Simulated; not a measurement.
The numbers below are computed, except where a source is named.
Question: The table gives one normalised radial function P(r) = r R(r) (large component) of U31+ in [Kr] 4d10 4f14 6f1 (r in bohr). Code: a radial shooting solver on a logarithmic mesh with Libxc functionals. Model: Dirac Kohn-Sham, PBE, spin-unpolarised, spherical densities, finite nucleus; open shells fill j = l - 1/2 first; Fermi nuclear charge, rms radius 5.8571 fm.

r,P
0.001267,0.0001
0.001463,0.0001
0.001676,0.0001
0.001936,0.0002
0.002218,0.0003
0.002562,0.0005
0.002935,0.0007
0.003389,0.0011
0.003914,0.0016
0.004485,0.0024
0.005179,0.0036
0.005934,0.0052
0.006853,0.0077
0.007851,0.0111
0.009067,0.0163
0.01039,0.0233
0.012,0.0338
0.01374,0.0478
0.01587,0.0684
0.01819,0.0950
0.021,0.1332
0.02426,0.1844
0.02779,0.2472
0.03209,0.3317
0.03677,0.4300
0.04246,0.5536
0.04865,0.6857
0.05618,0.8340
0.06437,0.9692
0.07434,1.0866
0.08517,1.1482
0.09836,1.1301
0.1136,0.9959
0.1301,0.7436
0.1503,0.3425
0.1722,-0.1384
0.1989,-0.7001
0.2278,-1.2069
0.2631,-1.6316
0.3015,-1.8604
0.3482,-1.8858
0.3989,-1.7179
0.4606,-1.3944
0.5278,-1.0280
0.6095,-0.6577
0.7039,-0.3654
0.8064,-0.1811
0.9314,-0.0719
1.067,-0.0248
1.232,-0.0064
1.412,-0.0014
1.63,-0.0002
1.868,0.0000
2.157,0.0000
2.472,0.0000
2.854,0.0000
3.27,0.0000
3.777,0.0000

Which n and l does it have? It may be an empty orbital.

Answer: n = 4, l = 2: the number of nodes gives n - l - 1 = 1, the rise at small r points to l (this Dirac orbital starts outside the nucleus as r^gamma with gamma = sqrt((l + 1)^2 - (Z/c)^2) = 2.92; the j = 5/2 orbital of l + 1 starts with the same power, but with a smaller coefficient, and then steepens), and the extent must fit the shell. The curve is that of 4d5/2; the two j differ most near the nucleus, where j = l - 1/2 has the larger amplitude, and in heavy atoms j = l - 1/2 is also the more compact. 4d5/2: eigenvalue -1574.3 eV, 1 radial node at r = 0.166 bohr, <r> = 0.354 bohr, 90 % of the charge inside 0.520 bohr.

The calculation behind this needed 0.15 s (wall time) on one thread (processor not recorded).
